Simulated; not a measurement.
Reaction (formal hydrolysis of a Ge–N bond): `N[CH2][GeH2][NH2]` + H₂O → `N[CH2][GeH2][OH]` + NH₃

Gas-phase electronic energies from the program, PBE0-D4/def2-TZVP geometries. CCSD(T)/CBS is the MP2 limit (def2-TZVPP, def2-QZVPP) plus CCSD(T) − MP2 in def2-TZVPP, frozen cores. This one scheme is used for every species. Functionals use def2-TZVPP. B3LYP here is the variant with VWN-RPA as its local correlation; programs differ in this. For Ge outer-core shells are correlated without core-valence functions, which leaves a few kJ/mol of doubt a bond. Scalar relativity is left out up to krypton. Each species was taken in one conformer, which may not be the lowest.

```
         level  ΔE (kJ/mol)
        PBE-D4        -27.7
        r2SCAN        -31.5
          PBE0        -27.9
         B3LYP        -32.9
MP2/def2-TZVPP        -25.9
MP2/def2-QZVPP        -25.0
  HF/CBS(def2)        -35.3
CCSD/CBS(def2)        -25.8
```

Question: What does CCSD(T)/CBS give? (Estimate.)

Answer: the program gave: -25.1 kJ/mol. The listed levels differ from it by -2.6, -6.4, -2.8, -7.8, -0.8, 0.1, -10.2, -0.7 kJ/mol.

Largest T1 diagnostic among the species: 0.011.

In def2-TZVPP, CCSD(T) changes the Hartree–Fock value by +8.3 kJ/mol (the triples alone add +0.7 kJ/mol) and MP2 changes it by +9.2 kJ/mol.

CCSD(T)/CBS has its own doubt, a few kJ/mol and more with outer-core shells, so smaller differences from it don't rank the levels.

Wall-clock times of runs on species here (3 to 12 atoms): PBE0-D4/def2-TZVPP single point (4 runs), 0.2 to 3.2 s each; CCSD(T)/def2-TZVPP single point (4 runs), 0.3 s to 3.8 min each. They ran on 2 to 4 threads of AMD EPYC 7R13 or Arm Neoverse V1 (where recorded). Some hosts were shared with other jobs. The program was a development build.
